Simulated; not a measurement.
Results of a calculation; reference values are marked as such.
F3+, 6 electrons, occupied as [He] 2s2 2p1 3d1 (not the ground configuration).

Level of theory: Dirac Kohn-Sham, HCTH/407, spin-unpolarised, spherical densities, point nucleus; open shells fill j = l - 1/2 first (a radial shooting solver on a logarithmic mesh with Libxc functionals).

Energy parts (eV):
part                     energy
total                 -2536.080
kinetic                2534.267
electron-nucleus      -5607.639
Hartree                 750.738
exchange-correlation   -213.446

Orbitals (lengths in bohr, moments of r in powers of bohr; r(max) is where P^2 peaks):
orbital  occ.  eigenvalue (eV)   <1/r>  r(max)  small-component weight
1s1/2       2        -764.4105   8.647  0.1145                9.93e-04
2s1/2       2        -104.6466   1.729  0.7002                1.57e-04
2p1/2       1         -86.8069   1.645  0.6029                1.44e-04
2p3/2       0         -86.6933   1.642  0.6037                1.44e-04
3s1/2       0         -30.7149  0.5917   2.157                4.05e-05
3p1/2       0         -26.3219  0.5513   2.236                3.63e-05
3p3/2       0         -26.3031  0.5507   2.238                3.63e-05
3d3/2       1         -21.2989  0.5000   2.011                3.02e-05
3d5/2       0         -21.2963  0.4999   2.011                3.02e-05
4d3/2       0         -10.7314  0.2806   4.911                1.69e-05
4d5/2       0         -10.7302  0.2805   4.912                1.69e-05
4f5/2       0          -9.9272  0.2439   4.195                1.27e-05
4f7/2       0          -9.9270  0.2438   4.195                1.27e-05

The highest occupied level is 3d3/2 at -21.299 eV. The configuration is held as typed, so some empty levels lie below it. Summed over all electrons, <r^2> = 9.297 bohr^2, which gives a Langevin (diamagnetic) susceptibility term of -7.36 x 10^-6 cm^3/mol.

Timing: the run behind this took 0.11 s of wall time on one thread (processor not recorded).
